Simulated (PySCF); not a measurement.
Predicted microwave data (PBE0/def2-SVPD in PySCF (dipole) on a GFN2-xTB geometry, gas phase) for one isomer of C4H12OSi2:

| Property | Result |
| --- | --- |
| Rotational constants | A = 4896, B = 663.7, C = 626.1 MHz |
| Dipole components | \|μa\| = 0.05 D, \|μb\| = 1.15 D, \|μc\| = 0.89 D |
| Inertial defect | -57.47 u·Å² |
| κ | -0.98 |

Problem. Which candidate fits, each taken in the one conformer that was computed?
A. `[SiH3:1][CH2:2][CH2:3][O:4][C@H:5]1[CH2:6][SiH2:7]1` with Si1–C2–C3–O4 34°, C2–C3–O4–C5 -168°, C3–O4–C5–C6 75°
B. `[SiH3:1][O:2][SiH2:3][CH:4]1[CH2:5][CH2:6][CH2:7]1` with Si1–O2–Si3–C4 -4°, O2–Si3–C4–C5 171°, Si3–C4–C5–C6 -104°, C4–C5–C6–C7 -13°, C5–C6–C7–C4 13°, Si3–C4–C7–C6 104°
C. `[O:1]=[C:2]([CH2:3][SiH3:4])[CH2:5][CH2:6][SiH3:7]` with O1–C2–C3–Si4 87°, O1–C2–C5–C6 -29°, C2–C5–C6–Si7 45°
D. `[CH3:1][SiH2:2][CH2:3][O:4][C@@H:5]1[CH2:6][SiH2:7]1` with C1–Si2–C3–O4 179°, Si2–C3–O4–C5 -177°, C3–O4–C5–C6 159°
E. `[CH2:1]=[CH:2][CH2:3][SiH2:4][CH2:5][O:6][SiH3:7]` with C1–C2–C3–Si4 -100°, C2–C3–Si4–C5 61°, C3–Si4–C5–O6 61°, Si4–C5–O6–Si7 179°

Solution. D. It is C[SiH2]CO[C@@H]1C[SiH2]1, a near-prolate asymmetric top, point group C1. The candidates at the same level (rigid rotor, commonest isotopes):

```tsv
SMILES	A (MHz)	B (MHz)	C (MHz)	μa (D)	μb (D)	μc (D)	Δ (u·Å²)	point group	rotor
[SiH3]O[SiH2]C1CCC1	4006	861.9	769.3	0.69	0.62	0.40	-55.61	C1	near-prolate asymmetric top
[SiH3]CCO[C@H]1C[SiH2]1	3263	960.7	827.3	1.00	1.41	0.40	-70.09	C1	asymmetric top
C=CC[SiH2]CO[SiH3]	2398	991.3	778.7	0.13	0.09	0.65	-71.50	C1	asymmetric top
O=C(C[SiH3])CC[SiH3]	3697	853.8	823.2	3.32	2.16	1.22	-114.72	C1	near-prolate asymmetric top
C[SiH2]CO[C@@H]1C[SiH2]1	4896	663.7	626.1	0.05	1.15	0.89	-57.47	C1	near-prolate asymmetric top
```

`C=CC[SiH2]CO[SiH3]` has A 51 % too low; `O=C(C[SiH3])CC[SiH3]` has C 31 % too high; `[SiH3]O[SiH2]C1CCC1` has B 30 % too high; `[SiH3]CCO[C@H]1C[SiH2]1` has B 45 % too high. No structure here is proved a minimum.

Run times: 5 timed runs behind this (TDDFT PBE0/def2-SVPD; inputs of 19 atoms) took 54 s to 2.6 min of wall time each (median 95 s), on one thread of various Arm Neoverse and Intel Xeon processors. The hosts were shared with other jobs.
